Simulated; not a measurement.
H₄Al, charge -1, quintet, geometry from GFN2-xTB of the parent state (such geometries of metal compounds can be far from the true shape) (a higher spin typed on purpose: for a closed-shell molecule this is an excited state) (a gas-phase anion, which may not be bound at this level); BLYP/cc-pVTZ.

The program was given this input:
Input:
```yaml
crystal:
  periodic: [false, false, false]
  atoms:
    - {symbol: Al, position_ang: [0.00000000, 0.00000000, 0.00000000]}
    - {symbol: H, position_ang: [1.18926445, -0.20785140, 1.09178746]}
    - {symbol: H, position_ang: [-1.18488180, 0.90443151, 0.65391954]}
    - {symbol: H, position_ang: [-0.59986665, -1.45031671, -0.43161723]}
    - {symbol: H, position_ang: [0.59548400, 0.75373660, -1.31408978]}
basis:
  gaussian:
    orbitals: cc-pVTZ
hamiltonian:
  xc: blyp
total_charge: -1
magnetization: {spin_polarized: true, initial_magnetization: 4}
```

It wrote (shortened):

```
Functional definition: BLYP
513 factors; their error is unknown
mean field evaluation 1: about -6648.9067 eV, gradient 1.0e1 eV
mean field evaluation 2: about -6644.0493 eV, gradient 2.2e1 eV
mean field evaluation 4: about -6648.2430 eV, gradient 1.1e1 eV
mean field evaluation 8: about -6649.6232 eV, gradient 2.8e0 eV
mean field evaluation 16: about -6649.8560 eV, gradient 1.9e-4 eV
mean field evaluation 32: about -6649.6100 eV, gradient 6.1e-4 eV
mean field evaluation 64: about -6649.6132 eV, gradient 1.6e-6 eV
mean field evaluation 96: about -6649.2470 eV, gradient 5.8e0 eV
mean field evaluation 128: about -6649.8217 eV, gradient 9.8e-6 eV
mean field evaluation 160: about -6649.8223 eV, gradient 1.0e-3 eV
mean field -6649.85595242 eV, -244.3776988171 hartree, gradient 2.2e-6 eV, S^2 6.011398; 6 other end points of the search recorded, 0 dependent functions left out
reference -6649.85624104 eV, -244.3777094237 hartree; 11, 7 occupied and 79, 83 virtual orbitals, 513 factors
Total energy: -6649.85624104 eV, -244.3777094237 hartree
```
